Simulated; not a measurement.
Reactions of C3H8BCl, SMILES `BC(C)(C)Cl`.

Gas-phase electronic energies from the program, PBE0-D4/def2-TZVP geometries. CCSD(T)/CBS adds triple-zeta CCSD(T) − MP2 to the extrapolated MP2 energy (def2 sets, frozen cores). This one scheme is used for every species, atoms too. Functionals use def2-TZVPP. Open shells (•) are unrestricted, without spin–orbit coupling. Spin–orbit coupling would lower the free atoms: a little for B, C, Cl. Each species was taken in one conformer, which may not be the lowest. Close contacts that the SMILES don't draw, and that count in the energies: Cl···B 2.09 Å in `BC(C)(C)Cl`; Cl···B 2.13 Å in `BC(C)Cl`.

```
                                                                       reaction  ωB97X-V (kcal/mol)  r2SCAN-D4 (kcal/mol)
                                          `BC(C)(C)Cl` → B• + 3 C• + Cl• + 8 H•              1164.7                1170.7
                                         `BC(C)(C)Cl` + H–F → `BC(C)(C)F` + HCl                 7.1                  10.4
                                            `BC(C)(C)Cl` + H₂ → `CC(C)Cl` + BH₃                -0.6                   4.2
                                    `BC(C)(C)Cl` + `OCCO` → `COCCO` + `BC(C)Cl`                11.4                  12.6
`BC(C)(C)Cl` + `[SiH3][SiH2]N[SiH2]Cl` → `BN([SiH2][SiH3])[SiH2]Cl` + `CC(C)Cl`               -25.6                 -23.0
              `BC(C)(C)Cl` + `F[SiH2]N[SiH3]` → `BN([SiH3])[SiH2]F` + `CC(C)Cl`               -24.7                 -22.2
                                                      `BC(C)(C)Cl` → `CC(C)BCl`               -31.0                 -29.3
                          `BC(C)(C)Cl` + `CB[SiH2]S` → `BS[SiH2]BC` + `CC(C)Cl`               -18.2                 -17.3
                                             `BC(C)(C)Cl` + H₂ → `BC(C)C` + HCl               -10.6                  -6.9
         `BC(C)(C)Cl` + `[CH3][Al]([F])[SH]` → `C[S][Al]([CH3])[F]` + `BC(C)Cl`                 8.8                   9.3
```

**Question.** Give the CCSD(T)/CBS values in the same order. (An estimate is asked.)

**Answer.** Computed: 1160.9, 11.3, 0.6, 13.0, -25.7, -24.7, -30.6, -18.6, -9.6, 9.2 kcal/mol.

Largest T1 diagnostic: 0.014, for `BS[SiH2]BC`.

Wall-clock times of runs on species here (2 to 15 atoms): PBE0-D4/def2-TZVPP single point (20 runs), 0.05 to 8 s each on 2 to 4 threads, plus one NVIDIA H100 GPU for one of the runs; PBE0-D4/def2-TZVP vibrational analysis (14 runs), 0.15 s to 6.3 min each on 2 to 4 threads, plus one NVIDIA H100 GPU for one of the runs. They ran on various AMD EPYC, Arm Neoverse and Intel Xeon processors (where recorded). Some hosts and some GPUs were shared with other jobs. The program was a development build.
